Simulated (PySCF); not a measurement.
CLi6, SMILES [Li][C](->[Li])([Li])([Li])([Li])->[Li]. Atoms are numbered in the order given.

```xyz
7

C      0.0000     0.0000     0.0000
Li     0.0000     1.9838     0.0000
Li     0.0000    -1.9838     0.0000
Li    -1.9838     0.0000     0.0000
Li     1.9838     0.0000     0.0000
Li     0.0000     0.0000     1.9838
Li     0.0000     0.0000    -1.9838
```

Geometry: B3LYP-D3(BJ)/def2-TZVP.

Calculation: ωB97X/def2-TZVPD (PySCF).

ESP charges are fitted to the potential on shells at 1.4 to 2.0 van der Waals radii. Atomic charges (e):

```json
[
 {"atom": "C1", "meta-Löwdin": "-2.08", "ESP fit": "-0.54", "IAO": "(withheld)"},
 {"atom": "Li2", "meta-Löwdin": "0.35", "ESP fit": "0.09", "IAO": "(withheld)"},
 {"atom": "Li3", "meta-Löwdin": "0.35", "ESP fit": "0.09", "IAO": "(withheld)"},
 {"atom": "Li4", "meta-Löwdin": "0.35", "ESP fit": "0.09", "IAO": "(withheld)"},
 {"atom": "Li5", "meta-Löwdin": "0.35", "ESP fit": "0.09", "IAO": "(withheld)"},
 {"atom": "Li6", "meta-Löwdin": "0.35", "ESP fit": "0.09", "IAO": "(withheld)"},
 {"atom": "Li7", "meta-Löwdin": "0.35", "ESP fit": "0.09", "IAO": "(withheld)"}
]
```

Q: Some entries are withheld; supply them. (The exact figures need the calculation; the answer reports its results.)

A: 
- C1, IAO: -2.44
- Li2, IAO: 0.41
- Li3, IAO: 0.41
- Li4, IAO: 0.41
- Li5, IAO: 0.41
- Li6, IAO: 0.41
- Li7, IAO: 0.41
